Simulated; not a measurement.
CF₃NOSn (`O=C=[N][Sn]([F])([F])[F]`) at its PBE0-D4/def2-TZVP geometry, where that method's forces vanish. Charge 0, multiplicity 1. Sn takes the def2 core potential.

```json
{"atom": "O1", "x (Å)": "1.108", "y (Å)": "2.035", "z (Å)": "1.974"}
{"atom": "C2", "x (Å)": "0.964", "y (Å)": "1.105", "z (Å)": "1.301"}
{"atom": "N3", "x (Å)": "0.898", "y (Å)": "0.099", "z (Å)": "0.630"}
{"atom": "Sn4", "x (Å)": "-0.412", "y (Å)": "-0.613", "z (Å)": "-0.645"}
{"atom": "F5", "x (Å)": "-0.590", "y (Å)": "0.485", "z (Å)": "-2.163"}
{"atom": "F6", "x (Å)": "-2.120", "y (Å)": "-0.803", "z (Å)": "0.126"}
{"atom": "F7", "x (Å)": "0.152", "y (Å)": "-2.308", "z (Å)": "-1.223"}
```

For each bond, give half the difference of the two atoms' forces along it (eV/Å; positive pushes the atoms apart) under PBE-D4, r2SCAN-D4, B3LYP-D4, ωB97M-V in def2-TZVPP. (Best estimate.)

The calculation gave: 
```
  bond  length (Å)  PBE-D4  r2SCAN-D4  B3LYP-D4  ωB97M-V
 O1–C2       1.157    1.03       0.39      0.25     0.02
 C2–N3       1.211    0.11       0.02     -0.12     0.07
N3–Sn4       1.962   -0.23      -0.02      0.05    -0.08
Sn4–F5       1.883    0.44       0.08      0.21     0.03
Sn4–F6       1.883    0.44       0.08      0.22     0.03
Sn4–F7       1.877    0.44       0.08      0.20     0.03
```

B3LYP here is the variant with VWN-RPA as its local correlation; programs differ in this.

Computed with an electronic-structure code.

Wall-clock times of runs on this molecule (7 atoms): PBE-D4/def2-TZVPP single point, 2.2 s; PBE0-D4/def2-TZVPP single point, 2.8 s; r2SCAN-D4/def2-TZVPP single point, 4.3 s; B97M-V/def2-TZVPP single point, 7.5 s; PBE0-D4/def2-TZVP relaxation, 32 s; PBE0-D4/def2-TZVP vibrational analysis, 2.2 min. They ran on 4 threads of Arm Neoverse V2. The hosts were shared, so the times are rough. The program was a development build.
